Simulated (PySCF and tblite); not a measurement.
The numbers below are computed, except where a source is named.
C₆H₇F, numbered as in [CH:1]#[C:2]/[CH:3]=[C:4](\[F:5])[CH2:6][CH3:7].

Search: ETKDG, MMFF94s, GFN2-xTB, 60 starts; geometries at GFN2-xTB. Energies: BP86-D3(BJ)/def2-SVPD (IEF-PCM, water), with GFN2-xTB thermal terms (modes under about 100 cm⁻¹ blended into free rotors). Symmetry numbers and mirror images are counted. Conformers within 2.5 kcal/mol (GFN2-xTB free energy) were kept, 5 at most. GIAO shieldings: HF/pcSseg-1 (IEF-PCM, water). Shifts are against TMS (¹H), TMS (¹³C) at the same level. Codes: tblite and PySCF.

**Question.** Predict the averaged NMR shifts at 298.15 K.

**Answer.** ¹H: 5.13 (H3, 1H), 3.70 (H1, 1H), 2.49 (H6, 2H), 1.30 (H7, 3H) ppm. ¹³C: 188.2 (C4), 95.3 (C1), 89.5 (C3), 74.9 (C2), 27.6 (C6), 12.9 (C7) ppm.

**Question.** How do the conformers differ?

**Answer.** Torsions listed: F5–C4–C6–C7. Of a mirror pair one member is shown.
```
conformer  shape  weight %
        1   180°      64.7
        2    71°      35.3
```

```csv
signal,1,2,average
H1,3.71,3.69,3.70
H3,5.08,5.21,5.13
H6,2.53,2.42,2.49
H7,1.26,1.37,1.30
C1,95.3,95.2,95.3
C2,74.9,74.9,74.9
C3,88.9,90.5,89.5
C4,188.1,188.3,188.2
C6,26.8,28.9,27.6
C7,11.2,16.0,12.9
```

**Question.** Which signal moves most, for its nucleus, between 250 and 350 K through the change of populations alone?

**Answer.** C7: 12.6 ppm at 250 K, 12.9 ppm at 298.15 K, 13.1 ppm at 350 K.

Shifts are unscaled: against experiment ¹³C can be off by 15 ppm or more and ¹H by 0.8 ppm.

Timing: the calculation behind this (14 atoms in its input) took 35 s of wall time on one thread of Intel Xeon 6975P-C. The host was shared with other jobs, which can slow a run.
